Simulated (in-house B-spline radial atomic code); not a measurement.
Inner levels of francium as electrons are removed. A shift is the extra binding of the orbital against the neutral atom ([Rn] 7s1). Computed with a B-spline radial code for spherical atoms: non-relativistic Hartree-Fock, average of the configuration, point nuclei.

This level leaves out relativity, spin-orbit splitting included, which matters for heavy ions.

```
  ion           configuration  shift of 4f (eV)  shift of 4d (eV)  shift of 3d (eV)  radius of 4f (bohr)  radius of 4d (bohr)  radius of 3d (bohr)  Σ<r²> (bohr²)  change of density at nucleus (bohr⁻³)
Fr20+  [Kr] 4d10 4f14 5s2 5p5            428.65            427.26            441.95              0.38065              0.39007              0.15059         11.044                                 106.27
Fr21+  [Kr] 4d10 4f14 5s2 5p4                 ?                 ?                 ?                    ?                    ?                    ?              ?                                      ?
Fr22+  [Kr] 4d10 4f14 5s2 5p3            496.88            495.22            513.73              0.37862                0.389              0.15055         9.4494                                 158.08
Fr23+  [Kr] 4d10 4f14 5s2 5p2                 ?                 ?                 ?                    ?                    ?                    ?              ?                                      ?
Fr24+  [Kr] 4d10 4f14 5s2 5p1            567.05            565.06            587.79              0.37652              0.38785              0.15051         7.9496                                 212.69
Fr25+      [Kr] 4d10 4f14 5s2            602.83            600.67            625.67              0.37545              0.38725              0.15048         7.2324                                 241.03
```

(1) Fill in the row of Fr21+.

(2) Fill in the row of Fr23+.

Results:

(1) shift of 4f (eV): 462.52; shift of 4d (eV): 461; shift of 3d (eV): 477.55; radius of 4f (bohr): 0.37964; radius of 4d (bohr): 0.38955; radius of 3d (bohr): 0.15057; Σ<r²> (bohr²): 10.234; change of density at nucleus (bohr⁻³): 131.84.

(2) shift of 4f (eV): 531.73; shift of 4d (eV): 529.91; shift of 3d (eV): 550.48; radius of 4f (bohr): 0.37758; radius of 4d (bohr): 0.38843; radius of 3d (bohr): 0.15053; Σ<r²> (bohr²): 8.6882; change of density at nucleus (bohr⁻³): 185.05.

Time and hardware: 7 timed runs behind this needed 0.06 to 0.13 s of wall time each (median 0.11 s), on one thread (processor not recorded).
